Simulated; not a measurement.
Consider the ligand exchange at the Si–S bond: `CS[SiH](N)Cl` + `N[SiH2]S` → `N[SiH2]S[SiH](N)Cl` + CH₃SH.

Program: an electronic-structure code. Geometries: PBE0-D4/def2-TZVP. ΔE: electronic, gas phase. CCSD(T)/CBS is the MP2 limit (def2-TZVPP, def2-QZVPP) plus CCSD(T) − MP2 in def2-TZVPP, frozen cores. This one scheme is used for every species. DFT in def2-TZVPP. B3LYP here is the variant with VWN-RPA as its local correlation; programs differ in this. One conformer a species, not always the lowest.

```
             level  ΔE (kcal/mol)  difference from CCSD(T)/CBS
            PBE-D4           -3.8                         -0.6
         r2SCAN-D4           -3.6                         -0.4
           PBE0-D4           -3.8                         -0.6
          B3LYP-D4           -3.7                         -0.5
           ωB97M-V           -3.8                         -0.6
            B2PLYP           -2.5                          0.7
               PBE           -2.4                          0.8
            r2SCAN           -3.2                          0.0
              PBE0           -2.6                          0.6
             B3LYP           -1.6                          1.6
     HF/def2-TZVPP           -1.5                          1.7
    MP2/def2-TZVPP           -4.0                         -0.8
CCSD(T)/def2-TZVPP           -3.7                         -0.5
     HF/def2-QZVPP           -1.3                          1.9
SCS-MP2/def2-QZVPP           -3.2                          0.0
      HF/CBS(def2)           -1.2                          2.0
       CCSD(T)/CBS           -3.2                            0
```

Largest T1 diagnostic among the species: 0.011.

In def2-TZVPP, CCSD(T) changes the Hartree–Fock value by −2.2 kcal/mol (the triples alone add −0.4 kcal/mol) and MP2 changes it by −2.6 kcal/mol. The D4 term adds −2.2 kcal/mol with B3LYP and −1.3 kcal/mol with PBE0; it sums over pairs of atoms, weighted by their polarisabilities, and B3LYP, whose exchange is more repulsive, gets the larger term.

CCSD(T)/CBS has its own doubt, a few kJ/mol and more with outer-core shells, so smaller differences from it don't rank the levels.

Wall times of runs on species here (6 to 13 atoms): PBE-D4/def2-TZVPP single point (4 runs), 0.4 to 3.8 s each on 2 to 4 threads, plus one NVIDIA H100 GPU for one of the runs; r2SCAN-D4/def2-TZVPP single point (4 runs), 0.65 to 4.9 s each on 2 to 4 threads, plus one NVIDIA H100 GPU for one of the runs; MP2/def2-QZVPP single point (3 runs), 7 to 21 s each on 2 to 4 threads, plus one NVIDIA H100 GPU for one of the runs; PBE0-D4/def2-TZVP vibrational analysis (3 runs), 7.5 s to 2.6 min each on 2 to 4 threads. They ran on various AMD EPYC, Arm Neoverse and Intel Xeon processors. The hosts and some GPUs were shared, so the times are rough. The program was a development build.
